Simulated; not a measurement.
The numbers below are computed, except where a source is named.
The mean radii <r> (bohr) of the occupied orbitals of an atom or ion are listed with their occupations. Code: a radial shooting solver on a logarithmic mesh with Libxc functionals. Model: scalar-relativistic Kohn-Sham, PBEsol, spin-polarised, spherical densities, finite nucleus; Fermi nuclear charge, rms radius of each element as measured or else 0.836 A^(1/3) + 0.57 fm.

orbital  occ.      <r>
1s up       1  0.01016
1s down     1  0.01016
2s up       1  0.04263
2s down     1  0.04263
2p up       3  0.04256
2p down     3  0.04256
3s up       1   0.1111
3s down     1   0.1111
3p up       3   0.1202
3p down     3   0.1202
3d up       5   0.1107
3d down     5   0.1107
4s up       1   0.2371
4s down     1   0.2371
4p up       3   0.2648
4p down     3   0.2648
4d up       5   0.2734
4d down     5   0.2734
4f up       7   0.2601
4f down     7   0.2601
5s up       1   0.4698
5s down     1   0.4698
5p up       3   0.5418
5p down     3   0.5418
5d up       5   0.6137
5d down     5   0.6133
6s up       1   0.9726
6s down     1   0.9708
5f up       7   0.7506
5f down     7   0.7484
6p up       3    1.220
6p down     2    1.218
7s up       1    2.438
6d up       5    1.793
6d down     4    1.804
7d up       1    10.15

Name the element and its charge. Open shells, if any, are filled with parallel spins first.

Answer. Z = 110, darmstadtium, charge 0: Ds in [Hg] 5f14 6p5 6d9 7s1 7d1. The 1s radius gives Z: for a bare nucleus <r> = (2 gamma + 1)/(2Z) with gamma = sqrt(1 - (Z/c)^2), 0.009967 bohr for Z = 110, and screening makes it slightly larger (0.01016 here). The occupations add up to 110, and the charge is Z minus that.

The run behind this took 0.55 s on one thread (processor not recorded).
